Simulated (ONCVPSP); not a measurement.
**Cutoff test, cobalt (Co), ONCV**

- Element: Co
- Generator: ONCVPSP 4.0.1
- Type: optimised norm-conserving Vanderbilt (ONCV)
- Functional: PBEsol
- Relativity: scalar-relativistic
- Frozen core: [Ne]
- Valence charge: 17
- Reference configuration: 3s2 3p6 3d7 4s1.5 (charge +0.5)
- Partial waves: 3s+4s: rc 1.45 bohr, ncon 4, nbas 7, qcut 8 1/bohr, 3 projectors, debl 3.7 Ha; 3p: rc 1.15 bohr, ncon 3, nbas 7, qcut 12.3 1/bohr, 3 projectors, debl 0.5 Ha; 3d: rc 1.15 bohr, ncon 4, nbas 8, qcut 12.1 1/bohr, local
- Local potential: the d channel
- Core correction: Teter function, fcfact 6.1, rcfact 1.3

In the p channel the program set the typed energies aside and used -2.563, 0.250, 0.750 Ha.

Task: For each optimised wave give the share of its norm inside rc, the residual kinetic energy above qcut (Ha) and the cutoffs (Ha) for errors of 10, 1, 0.1 and 0.01 mHa per electron.

Result:

```json
{"wave": "3s", "norm inside rc": "0.974", "residual KE": "3.1e-06", "10 mHa": "10.2", "1 mHa": "13.5", "0.1 mHa": "23.8", "0.01 mHa": "29.2"}
{"wave": "4s", "norm inside rc": "0.069", "residual KE": "1.2e-05", "10 mHa": "7.8", "1 mHa": "11.8", "0.1 mHa": "25.7", "0.01 mHa": "33.4"}
{"wave": "s projector 3", "norm inside rc": "0.087", "residual KE": "1.3e-04", "10 mHa": "9.8", "1 mHa": "25.0", "0.1 mHa": "33.0", "0.01 mHa": "58.5"}
{"wave": "3p", "norm inside rc": "0.850", "residual KE": "4.3e-08", "10 mHa": "29.8", "1 mHa": "38.4", "0.1 mHa": "46.0", "0.01 mHa": "52.0"}
{"wave": "p projector 2", "norm inside rc": "0.057", "residual KE": "1.8e-08", "10 mHa": "23.3", "1 mHa": "32.3", "0.1 mHa": "40.4", "0.01 mHa": "46.8"}
{"wave": "p projector 3", "norm inside rc": "0.030", "residual KE": "1.3e-08", "10 mHa": "21.2", "1 mHa": "30.5", "0.1 mHa": "38.6", "0.01 mHa": "45.4"}
{"wave": "3d", "norm inside rc": "0.660", "residual KE": "8.1e-05", "10 mHa": "54.3", "1 mHa": "63.8", "0.1 mHa": "72.0", "0.01 mHa": "173.7"}
```

The occupied waves need 64 Ha and 72 Ha for 1 and 0.1 mHa.

Time and hardware: the ONCVPSP run behind this took 3.8 s of wall time on one thread (processor not recorded).
